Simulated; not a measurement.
Reaction (isomerisation): `C=CC(=O)OCC` → `O=C1CCCCO1`

Program: an electronic-structure code. Geometries: PBE0-D4/def2-TZVP. ΔE: electronic, gas phase. CCSD(T)/CBS is the MP2 limit (def2-TZVPP, def2-QZVPP) plus CCSD(T) − MP2 in def2-TZVPP, frozen cores. Functionals use def2-TZVPP. B3LYP here is the variant with VWN-RPA as its local correlation; programs differ in this. Each species was taken in one conformer, which may not be the lowest.

Task: Is it downhill or uphill in electronic energy at CCSD(T)/CBS, and by how much? (An estimate is asked.)

Result: The calculation gave: Downhill: ΔE = -12.5 kcal/mol.

Task: What do these levels give: PBE-D4, r2SCAN-D4, PBE0-D4, B3LYP-D4, ωB97X-V, PBE, r2SCAN, B3LYP, SCS-MP2/def2-TZVPP, CCSD(T)/def2-TZVPP, SCS-MP2/def2-QZVPP, MP2/CBS(def2)? (An estimate is asked.)

Result: Computed: PBE-D4 -13.6, r2SCAN-D4 -13.1, PBE0-D4 -16.4, B3LYP-D4 -10.2, ωB97X-V -15.8, PBE -12.7, r2SCAN -12.9, B3LYP -8.7, SCS-MP2/def2-TZVPP -12.6, CCSD(T)/def2-TZVPP -12.4, SCS-MP2/def2-QZVPP -12.8, MP2/CBS(def2) -14.5 kcal/mol.

Largest T1 diagnostic among the species: 0.014.

In def2-TZVPP, CCSD(T) changes the Hartree–Fock value by −3.1 kcal/mol (the triples alone add +0.6 kcal/mol) and MP2 changes it by −5.0 kcal/mol. From PBE to PBE0 (25 % exact exchange), in def2-TZVPP and without D4, ΔE moves by −3.0 kcal/mol.

Wall times of runs on species here (15 atoms): PBE0-D4/def2-TZVPP single point (2 runs), 2.4 to 3.2 s each; PBE-D4/def2-TZVPP single point (2 runs), 3.1 to 6 s each; MP2/def2-QZVPP single point (2 runs), 4.9 to 5.5 s each; PBE0-D4/def2-TZVP vibrational analysis, 2.1 min. They ran on one NVIDIA H100 GPU, with 2 threads of AMD EPYC 7R13. The hosts and some GPUs were shared, so the times are rough. The program was a development build.
